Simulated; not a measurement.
# A series of barriers

Ligand exchange through a proton shuttle: in every member these bonds form or tighten: H–H, H–N, O–Si; these break or loosen: H–N, H–O, H–Si. Only the spectator groups change.

Gas-phase electronic energies, without zero-point energy, by CCSD(T) at an estimated basis limit (MP2 extrapolated from triple and quadruple zeta, plus CCSD(T) − MP2 in triple zeta); the program, def2-TZVPP and QZVPP, frozen cores, on PBE0-D4/def2-TZVP structures. Extrapolation: Hartree–Fock as exp(−7.88 √X), correlation as X^−2.97. All energies, in eV, count from the separated reactants, without counterpoise correction; the start and end structures are the complexes reached by relaxing down from the saddle, and deeper ones may exist. Brackets give SMILES, or, where every atom is bracketed, only which atoms are joined. Steps whose reference was doubtful or whose search ended elsewhere are left out.

| reactants | products | start structure | saddle | end structure | saddle by PBE-D4/TZ |
| --- | --- | --- | --- | --- | --- |
| SiH₄ + H₂O + NH₃ | SiH₄O ([OH][SiH3]) + NH₃ + H₂ | -0.382 | ? | -0.795 | 0.472 |
| SiNH₅ ([NH2][SiH3]) + H₂O + NH₃ | SiNH₅O ([NH2][SiH2][OH]) + NH₃ + H₂ | -0.535 | 0.783 | -1.073 | 0.316 |
| CH₆Si ([CH3][SiH3]) + H₂O + NH₃ | CH₆OSi ([CH3][SiH2][OH]) + NH₃ + H₂ | -0.410 | 0.955 | -0.916 | 0.491 |
| Si₂H₆ ([SiH3][SiH3]) + H₂O + NH₃ | Si₂H₆O ([OH][SiH2][SiH3]) + NH₃ + H₂ | -0.447 | 0.870 | -0.782 | 0.399 |

Task: What is the height of the saddle for SiH₄ + H₂O + NH₃? (An estimate is asked for; the value comes from the calculation.)

Result: By the calculation: 0.949 eV relative to the separated reactants, between the members at 0.870 and 0.955; above its start structure the barrier is 0.949 − (-0.382) ≈ 1.331 eV.

Task: How do the PBE-D4 saddles lie against the coupled-cluster estimate?

Result: All lower, by 0.464 to 0.476 eV.

No T1 diagnostic of these runs exceeds 0.013.

For scale, one of the runs: CCSD(T)/def2-TZVPP, 300 basis functions, launched by `dft run in.yaml --threads 8 --pin off --events-out ev --progress --plain --max-ram 19148MiB`. Hardware: 8 CPU threads of an Arm Neoverse V2, shared host. Wall time 2.4 min; peak host memory 9.9 GiB.
